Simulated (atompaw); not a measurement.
Logarithmic derivatives: B (Z = 5), PAW (atompaw)

```
Element                 : B
Generator               : atompaw 4.2.0.5
Type                    : PAW
Functional              : PBE
Relativity              : non-relativistic
Frozen core             : [He]
Valence charge          : 3
Reference configuration : 2s2 2p1
Partial waves           : 2s (bound): rc 1.50 bohr; 2s channel at 1.2 Ry: rc 2.65 bohr; 2p (bound): rc 2.65 bohr; 2p channel at 0.2 Ry: rc 2.65 bohr
Local potential         : vpsmatchnc scheme with l = 2 at 0 Ry, radius 1.90 bohr
Core correction         : smooth core density matched at 1.40 bohr
Augmentation charge     : besselshape compensation charge, radius 2.50 bohr; PAW radius 2.65 bohr; waves and projectors: custom rrkj gramschmidtortho
```

The phase is arctan(r·u′/u) with u = r·R(r), unwrapped; energies in Ry, scanned from -3 to 5 Ry. A pole is an energy at which the radial function vanishes at the test radius. The pseudo phase is shifted by a multiple of π to meet the all-electron one at the reference energy, and phase errors are pseudo minus all-electron; the curves can meet again beyond the range given. Levels narrower than the energy grid can be missing from the lists of poles.

```json
{"channel": "s", "radius (bohr)": "2.65", "reference energy (Ry)": "-0.69", "poles, all-electron": "-0.14", "poles, pseudo": "-0.14", "unbroken range about the reference energy with phases within 0.05 rad": "the whole range", "phase error 1 Ry above the reference energy (rad)": "+0.000"}
{"channel": "p", "radius (bohr)": "2.65", "reference energy (Ry)": "-0.27", "poles, all-electron": "0.31, 4.83", "poles, pseudo": "0.31", "unbroken range about the reference energy with phases within 0.05 rad": "below 2.2", "phase error 1 Ry above the reference energy (rad)": "+0.000"}
```

Phases in the s channel:

```csv
E (Ry),all-electron,pseudo
-3.00,1.319,1.319
-2.52,1.283,1.284
-2.04,1.224,1.225
-1.56,1.099,1.099
-1.08,0.592,0.593
-0.60,-1.187,-1.187
-0.12,-1.577,-1.577
0.36,-1.715,-1.715
0.84,-1.826,-1.826
1.32,-1.976,-1.976
1.80,-2.297,-2.296
2.28,-3.215,-3.204
2.76,-4.104,-4.092
3.24,-4.405,-4.397
3.72,-4.535,-4.527
4.20,-4.609,-4.601
4.68,-4.659,-4.649
```

Time and hardware: the atompaw run behind this took 0.3 s (wall time) on one thread (processor not recorded).
